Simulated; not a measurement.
The numbers below are computed, except where a source is named.
Ionisation ladder of silicon, from Si to Si6+. Each ion is in the ground configuration listed by NIST, and IE = E(next ion) - E(this ion). Level of theory: scalar-relativistic Kohn-Sham, PBEsol, spin-polarised, spherical densities, finite nucleus; open shells are filled with parallel spins first; Fermi nuclear charge, rms radius 3.1224 fm (a radial shooting solver on a logarithmic mesh with Libxc functionals).

| species | configuration | E (hartree) | IE, Delta-SCF (eV) | -e(HOMO) (eV) | HOMO | <r> HOMO (bohr) | IE, NIST (eV) | kind | error (eV) |
|---|---|---|---|---|---|---|---|---|---|
| Si | [Ne] 3s2 3p2 | -289.32725 | 8.227 | 4.586 | 3p up | 2.74 | 8.152 | exp. | +0.075 |
| Si+ | [Ne] 3s2 3p1 | -289.02491 | 16.234 | 12.078 | 3p up | 2.44 | 16.346 | exp. | -0.112 |
| Si2+ | [Ne] 3s2 | -288.42832 | 33.287 | 28.490 | 3s | 1.95 | 33.493 | exp. | -0.206 |
| Si3+ | [Ne] 3s1 | -287.20506 | 45.414 | 40.351 | 3s up | 1.84 | 45.142 | exp. | +0.272 |
| Si4+ | [Ne] | -285.53613 | 166.91 | 148.35 | 2p | 0.531 | 166.77 | exp. | +0.1 |
| Si5+ | [He] 2s2 2p5 | -279.40227 | 205.47 | 185.88 | 2p down | 0.509 | 205.28 | semi-emp. | +0.2 |
| Si6+ | [He] 2s2 2p4 | -271.85121 | 245.56 | 225.37 | 2p down | 0.490 | 246.57 | semi-emp. | -1.0 |

Reference values: NIST Atomic Spectra Database (exp. = measured, semi-emp. = semi-empirical, theory = theoretical value adopted there). The ionisation energy per charge of the ion left behind rises most, in proportion, at Si4+ ([Ne]), from 11.353 to 33.382 eV. Against the entries that are not theoretical the mean signed error is 0.0 % and the largest +0.9 %. Open shells are spherical and high-spin; term and fine-structure splittings are not resolved.

Run times: 8 timed runs behind this took 0.07 to 3.4 s of wall time each (median 0.095 s), on one thread (processor not recorded).
